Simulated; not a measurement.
All numbers were calculated with an electronic-structure code.

Basis-set series for CH₅BN₂O, SMILES `NBNC=O`. Total charge 0; spin multiplicity 1. All single points use the PBE0-D4/def2-TZVP geometry. It is one conformer, not always the lowest.

```json
{"functional": "PBE0-D4", "basis": "def2-SVP", "functions": "95", "energy (Eh)": "-250.31273", "HOMO (eV)": "-7.27", "LUMO (eV)": "0.17"}
{"functional": "PBE0-D4", "basis": "def2-TZVPP", "functions": "225", "energy (Eh)": "-250.60011", "HOMO (eV)": "-7.50", "LUMO (eV)": "-0.16"}
{"functional": "ωB97M-V", "basis": "def2-SVP", "functions": "95", "energy (Eh)": "-250.49726", "HOMO (eV)": "-9.71", "LUMO (eV)": "2.41"}
{"functional": "ωB97M-V", "basis": "def2-TZVPP", "functions": "225", "energy (Eh)": "-250.79485", "HOMO (eV)": "-9.95", "LUMO (eV)": "1.90"}
```

Problem. Give the rows for def2-QZVPP. (Best estimate.)

Solution. The calculation gave: 
```
functional       basis  functions  energy (Eh)  HOMO (eV)  LUMO (eV)
   PBE0-D4  def2-QZVPP        435   -250.61442      -7.54      -0.25
   ωB97M-V  def2-QZVPP        435   -250.80833      -9.99       1.25
```

Positive LUMOs are unbound and depend on the basis.

Wall-clock times of runs on this molecule (10 atoms): PBE0-D4/def2-SVP single point, 2.3 s; PBE0-D4/def2-QZVPP single point, 16 s; wB97M-V/def2-TZVPP single point, 24 s; PBE0-D4/def2-TZVP vibrational analysis, 4.6 min. They ran on 2 threads of Arm Neoverse N1. The hosts were shared with other jobs. The program was a development build.
